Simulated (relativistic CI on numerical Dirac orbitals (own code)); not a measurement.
# Am III: sensitivity of the levels to the model

Base calculation: Dirac-Coulomb-Breit CI, orbitals from a KLI potential per configuration, model QED (radiative potential, 1s self-energy scaled to tabulated hydrogen-like ionisation energies), valence Slater integrals scaled by 0.85, P86 correlation energy added to each configuration.

CI space (outside the closed core [Rn]): 5f7, 5f6.7s, 5f6.6d, 5f6.7p, 5f5.7s2, 5f6.8s, 5f6.8p, 5f6.9s. Levels of other configurations are missing.

The lowest level and the first level of each name with at least 55 % of one term (blank where a level has no safe partner in the second run):

| Level | Base (cm⁻¹) | Shift (cm⁻¹) |
| --- | --- | --- |
| 5f7 8S°_7/2 | 0.0 | 0.0 |
| 5f6.6d 8H_3/2 | 11144.5 | +1119.3 |
| 5f6.6d 8H_5/2 | 13023.1 | +842.4 |
| 5f6.6d 8H_7/2 | 15045.2 | +666.7 |
| 5f6.6d 8H_9/2 | 17034.4 | +618.5 |
| 5f6.6d 8H_11/2 | 18963.4 | +672.9 |
| 5f6.6d 8H_13/2 | 20849.8 | +814.4 |
| 5f7 6I°_7/2 | 20850.4 | +4322.9 |
| 5f7 6P°_3/2 | 21449.6 | +3837.1 |
| 5f7 6I°_9/2 | 22124.4 | +4306.6 |
| 5f6.7s 6F_3/2 | 22598.9 | +2684.1 |
| 5f6.6d 8H_15/2 | 22783.6 | +1019.5 |
| 5f7 6I°_17/2 | 23221.3 | +4224.1 |
| 5f7 6I°_11/2 | 23433.6 | +4101.7 |
| 5f6.6d 8D_11/2 | 23589.0 | +1373.7 |
| 5f6.6d 8G_9/2 | 23880.4 |  |
| 5f7 6I°_13/2 | 24103.3 | +4054.9 |
| 5f7 6I°_15/2 | 24289.6 | +4026.2 |
| 5f6.7s 6F_5/2 | 24922.0 |  |
| 5f7 6D°_9/2 | 25156.9 | +4645.2 |
| 5f6.6d 8H_17/2 | 25223.7 | +1111.2 |
| 5f6.6d 8G_11/2 | 25543.2 | +1804.7 |

For a near-neutral ion this model can misplace configurations by up to about 10,000 cm⁻¹ (more where the count of f electrons changes) and terms by 10 to 25 % of their spread. Rates follow the energies as ν³ (E1, M1) or ν⁵ (E2), so they and the lifetimes can be off by large factors. The fine structure of a lone outer electron comes out too small, for d and f at times inverted, and misplaced configurations move strength between like terms.

Q: One thing was changed in a second run, which moved the levels as shown. Which?
A. Slater integrals left unscaled
B. Breit term removed
C. configuration mixing switched off
D. QED terms removed
E. no correlation estimate

A: A. Slater integrals left unscaled. Scaling acts on the splittings between terms and on the mixing, and leaves the fine structure of pure LS terms nearly alone; in jj coupling it moves the levels of one term differently.

LS names give the leading component of a level, which can be under half, so a name can repeat, a term be missing and a line seem to break the LS rules.

Timing: two timed runs behind this needed 8.7 s of wall time each, on one thread (processor not recorded).
